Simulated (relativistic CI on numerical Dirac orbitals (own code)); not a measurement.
Calculated at this level of theory: Dirac-Coulomb-Breit CI, KLI orbitals optimised for each configuration, model QED (radiative potential, 1s self-energy scaled to tabulated hydrogen-like ionisation energies), unscaled Slater integrals (own radial code, finite nucleus).

The strongest absorption lines from the ground level of an ion, among the configurations computed and to levels below about 842 eV (vacuum wavelength in nm, gf): 1.6928 (0.039), 1.7268 (0.65), 1.7351 (0.44), 1.7356 (0.037), 1.7423 (0.16), 1.7581 (0.1), 4.9372 (2), 13.329 (0.37).

(1) Which ion is it?
A. Es XXXIX
B. Lr XLI
C. Lr XLIII
D. Lr XLV

## Answers

(1) C. Lr XLIII has 61 electrons and the ground level 4d10 4f14 5s 2S_1/2; the strongest line goes to 4d10 4f14 5p 2P°_3/2. The pattern of lines fixes the number of electrons, and along that sequence the line energies rise steadily with the charge (about as its square where n changes within one kind of shell, about linearly where n is kept but much faster in heavy ions where fine structure, which grows about as Z⁴, sets the gap, and irregularly where shells cross), which fixes Z. Configurations outside the model, such as inner-shell arrays, can give stronger lines. At this charge energies of transitions that change n are usually good to better than 1 %, and those within a shell (Δn = 0) to a few per cent.

LS names give the leading component of a level, which can be under half, so a name can repeat, a term be missing and a line seem to break the LS rules.

Run time: the calculation behind this took 2.8 s on one thread (processor not recorded).
